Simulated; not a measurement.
Ionisation ladder of platinum, from Pt to Pt21+. Each ion is in the ground configuration listed by NIST, and IE = E(next ion) - E(this ion). Calculated with a radial shooting solver on a logarithmic mesh with Libxc functionals: Dirac Kohn-Sham, PBE, spin-unpolarised, spherical densities, point nucleus; open shells are shared between the two j in proportion to 2j + 1.

\begin{tabular}{lrrrrrrrrr}
species & configuration & E (hartree) & IE, Delta-SCF (eV) & -e(HOMO) (eV) & HOMO & <r> HOMO (bohr) & IE, NIST (eV) & kind & error (eV) \\ \hline
Pt & [Xe] 4f14 5d9 6s1 & -18446.7584 & 9.211 & 5.648 & 5d5/2 & 1.74 & 8.959 & exp. & +0.252 \\
Pt+ & [Xe] 4f14 5d9 & -18446.4199 & 19.982 & 13.781 & 5d5/2 & 1.68 & 18.6 & exp. & +1.422 \\
Pt2+ & [Xe] 4f14 5d8 & -18445.6856 & 32.214 & 25.278 & 5d5/2 & 1.58 & 29 & theory & +3.214 \\
Pt3+ & [Xe] 4f14 5d7 & -18444.5018 & 45.632 & 38.087 & 5d5/2 & 1.51 & 43 & theory & +2.632 \\
Pt4+ & [Xe] 4f14 5d6 & -18442.8248 & 60.044 & 51.970 & 5d5/2 & 1.45 & 56 & theory & +4.044 \\
Pt5+ & [Xe] 4f14 5d5 & -18440.6182 & 75.315 & 66.772 & 5d5/2 & 1.40 & 75 & theory & +0.315 \\
Pt6+ & [Xe] 4f14 5d4 & -18437.8505 & 91.347 & 82.378 & 5d5/2 & 1.35 & 91 & theory & +0.347 \\
Pt7+ & [Xe] 4f14 5d3 & -18434.4935 & 108.07 & 98.704 & 5d5/2 & 1.31 & 109 & theory & -0.9 \\
Pt8+ & [Xe] 4f14 5d2 & -18430.5222 & 125.41 & 115.68 & 5d5/2 & 1.28 & 126 & theory & -0.6 \\
Pt9+ & [Xe] 4f14 5d1 & -18425.9135 & 143.32 & 133.25 & 5d5/2 & 1.25 & 145 & semi-emp. & -1.6 \\
Pt10+ & [Xe] 4f14 & -18420.6465 & 225.69 & 208.88 & 5p3/2 & 1.04 & 220 & semi-emp. & +5.3 \\
Pt11+ & [Kr] 4d10 4f14 5s2 5p5 & -18412.3525 & 247.72 & 230.49 & 5p3/2 & 1.03 & 245 & theory & +2.7 \\
Pt12+ & [Kr] 4d10 4f14 5s2 5p4 & -18403.2491 & 270.12 & 252.49 & 5p3/2 & 1.01 & 269 & theory & +1.1 \\
Pt13+ & [Kr] 4d10 4f14 5s2 5p3 & -18393.3224 & 292.88 & 274.85 & 5p3/2 & 0.998 & 293 & theory & -0.1 \\
Pt14+ & [Kr] 4d10 4f14 5s2 5p2 & -18382.5594 & 315.96 & 297.54 & 5p3/2 & 0.985 & 332 & theory & -16.0 \\
Pt15+ & [Kr] 4d10 4f14 5s2 5p1 & -18370.9480 & 339.37 & 320.56 & 5p3/2 & 0.973 & 358 & theory & -18.6 \\
Pt16+ & [Kr] 4d10 4f14 5s2 & -18358.4763 & 417.86 & 396.13 & 4f7/2 & 0.494 & 392 & theory & +25.9 \\
Pt17+ & [Kr] 4d10 4f13 5s2 & -18343.1201 & 459.06 & 435.75 & 5s1/2 & 0.854 & 445 & theory & +14.1 \\
Pt18+ & [Kr] 4d10 4f12 5s2 & -18326.2501 & 480.00 & 466.62 & 5s1/2 & 0.841 & 479 & theory & +1.0 \\
Pt19+ & [Kr] 4d10 4f12 5s1 & -18308.6106 & 506.97 & 493.43 & 5s1/2 & 0.833 & 507 & theory & 0.0 \\
Pt20+ & [Kr] 4d10 4f12 & -18289.9799 & 565.59 & 541.69 & 4f7/2 & 0.469 & 550 & theory & +15.6 \\
Pt21+ & [Kr] 4d10 4f11 & -18269.1949 & 610.74 & 586.15 & 4f7/2 & 0.461 & 610 & theory & +0.7 \\
\end{tabular}

Reference values: NIST Atomic Spectra Database (exp. = measured, semi-emp. = semi-empirical, theory = theoretical value adopted there). Errors are taken from the NIST values before rounding. The ionisation energy per charge of the ion left behind rises most, in proportion, at Pt10+ ([Xe] 4f14), from 14.332 to 20.517 eV. Against the entries that are not theoretical the mean signed error is +2.9 % and the largest +7.7 %. Spin polarisation and multiplet splitting are left out, so open shells lie too high by an amount that depends on their filling. Sharing an open shell by 2j + 1 raises it above the true ground level by a part of the spin-orbit splitting, which enters the differences from NIST.

Beside tabulated values, note that spin-unpolarised runs miss the spin-polarisation part of the exchange energy of open shells.

Time and hardware: 23 timed runs behind this took 0.14 to 0.2 s of wall time each (median 0.17 s), on one thread (processor not recorded).
